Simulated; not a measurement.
Cm3+, configuration [Rn] 5f6 7s1 (not the ground configuration).

Method: scalar-relativistic Kohn-Sham, PBE, spin-polarised, spherical densities, finite nucleus; open shells are filled with parallel spins first (spin-orbit coupling, left out, can overturn this in heavy ions); Fermi nuclear charge, rms radius 5.8153 fm; computed with a radial shooting solver on a logarithmic mesh with Libxc functionals.

Energy parts (eV):
total: -848932.40
kinetic: 1015843.74
electron-nucleus: -2161769.37
Hartree: 310839.03
exchange-correlation: -13845.79

Orbitals (lengths in bohr, moments of r in powers of bohr; r(max) is where P^2 peaks):
orbital  occ.  eigenvalue (eV)    r(max)
1s up       1        -128733.6  0.007511
1s down     1        -128733.5  0.007511
2s up       1        -24501.19   0.04519
2s down     1        -24501.16   0.04519
2p up       3        -20057.39   0.03909
2p down     3        -20057.36   0.03909
3s up       1        -6298.195    0.1283
3s down     1        -6297.422    0.1282
3p up       3        -5076.576    0.1321
3p down     3        -5075.762    0.1321
3d up       5        -4082.253    0.1082
3d down     5        -4081.614    0.1082
4s up       1        -1670.833    0.2849
4s down     1        -1670.335    0.2849
4p up       3        -1272.218    0.3065
4p down     3        -1271.804    0.3065
4d up       5        -894.0979    0.3091
4d down     5        -893.6361    0.3092
4f up       7        -502.3167    0.2662
4f down     7        -501.5756    0.2663
5s up       1        -406.0190    0.5857
5s down     1        -403.5760    0.5848
5p up       3        -280.3192    0.6528
5p down     3        -277.1406    0.6513
5d up       5        -153.9042    0.7316
5d down     5        -150.0844    0.7290
5f up       6         -38.4135    0.9084
5f down     0         -34.5287    0.9060
6s up       1         -86.8922     1.222
6s down     1         -83.3150     1.228
6p up       3         -55.2757     1.453
6p down     3         -52.5262     1.466
7s up       1         -25.7918     2.757
7s down     0         -24.1957     2.794

The highest occupied level is 7s up at -25.792 eV. The configuration is held as typed, so some empty levels lie below it. The spin density at the nucleus is 405.0 e/bohr^3 (1s 1.4, 2s -2.5, 3s -22.0, 4s 21.2, 5s -83.5, 6s 65.4, 7s 425.0). Spin moment in Bohr magnetons: 7. Summed over all electrons, <r^2> = 56.42 bohr^2, which gives a Langevin (diamagnetic) susceptibility term of -44.7 x 10^-6 cm^3/mol. The density falls to 0.001 e/bohr^3 at r = 4.03 bohr. The electron density at the nucleus is 9.651e+06 e/bohr^3 (large components only).

Time and hardware: the run behind this took 0.4 s (wall time) on one thread (processor not recorded).
